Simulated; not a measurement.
Reactions of AlBH6Si (`[BH2][AlH][SiH3]`).

Calculated with an electronic-structure code (gas phase, PBE0-D4/def2-TZVP geometries, no zero-point term in ΔE). CCSD(T)/CBS adds triple-zeta CCSD(T) − MP2 to the extrapolated MP2 energy (def2 sets, frozen cores). This one scheme is used for every species. DFT in def2-TZVPP. B3LYP here is the variant with VWN-RPA as its local correlation; programs differ in this. Elements past krypton have def2 core potentials. For Ga, I, Sn outer-core shells are correlated without core-valence functions, which leaves a few kJ/mol of doubt a bond. Scalar relativity is left out up to krypton. One conformer a species, not always the lowest.

```
                                                                               reaction  PBE0-D4 (kJ/mol)  ωB97X-V (kJ/mol)  CCSD/CBS(def2) (kJ/mol)  B3LYP-D4 (kJ/mol)  CCSD(T)/CBS(def2) (kJ/mol)
                                         `[BH2][AlH][SiH3]` + H₂ → `[BH2][AlH2]` + SiH₄                -1               -14                      -15                -12                         -10
                `[BH2][AlH][SiH3]` + `C[CH2][AlH][I]` → `C[CH2][AlH][AlH][SiH3]` + `BI`                54                62                       64                 60                          60
      `[BH2][AlH][SiH3]` + `[NH2][GaH][SiH3]` → `[SiH3][NH][GaH][SiH3]` + `[BH2][AlH2]`               -29               -43                      -46                -44                         -45
  `[BH2][AlH][SiH3]` + `CN([SiH3])B[SiH3]` → `[BH2][AlH][N](C)[SiH3]` + `[SiH3]B[SiH3]`                79                67                       64                 70                          67
         `[BH2][AlH][SiH3]` + `O[CH2][Zn][F]` → `[BH2][AlH][OH]` + `[F][Zn][CH2][SiH3]`              -241              -256                     -270               -252                        -269
          `[BH2][AlH][SiH3]` + `C[SiH2]OB(O)O` → `[BH2][AlH][O][SiH2]C` + `OB(O)[SiH3]`                21                 9                        9                  8                           8
                   `[BH2][AlH][SiH3]` + `FCOB[SiH3]` → `[SiH3][BH][AlH][SiH3]` + `BOCF`               -23               -19                      -22                -22                         -22
                             `[BH2][AlH][SiH3]` + `OCO` → `OC(O)[SiH3]` + `[BH2][AlH2]`                51                38                       41                 39                          40
                                 `[BH2][AlH][SiH3]` + `N=CO` → `BN=CO` + `[AlH2][SiH3]`              -134              -131                     -127               -143                        -129
`[BH2][AlH][SiH3]` + `C[O][SnH]([OH])[Cl]` → `[BH2][SnH]([Cl])[O]C` + `[OH][AlH][SiH3]`              -133              -136                     -140               -140                        -138
```

Largest T1 diagnostic: 0.016, for `O[CH2][Zn][F]`.

Wall-clock times of runs on species here (2 to 15 atoms): PBE0-D4/def2-TZVPP single point (29 runs), 0.05 to 7.5 s each on 2 to 4 threads, plus one NVIDIA H100 GPU for one of the runs; B3LYP-D4/def2-TZVPP single point (29 runs), 0.1 to 11 s each on 2 to 4 threads, plus one NVIDIA H100 GPU for one of the runs; wB97X-V/def2-TZVPP single point (29 runs), 0.15 to 17 s each on 2 to 4 threads, plus one NVIDIA H100 GPU for one of the runs; PBE0-D4/def2-TZVP relaxation (29 runs), 0.15 s to 6.3 min each on 2 to 4 threads, plus one NVIDIA H100 GPU for 2 of the runs; CCSD(T)/def2-TZVPP single point (27 runs), 0.1 s to 15 min each on 2 to 4 threads, plus one NVIDIA H100 GPU for 2 of the runs; PBE0-D4/def2-TZVP vibrational analysis (17 runs), 0.15 s to 2.7 min each on 2 to 4 threads. They ran on various AMD EPYC, Arm Neoverse and Intel Xeon processors (where recorded). Some hosts and some GPUs were shared with other jobs. The program was a development build.
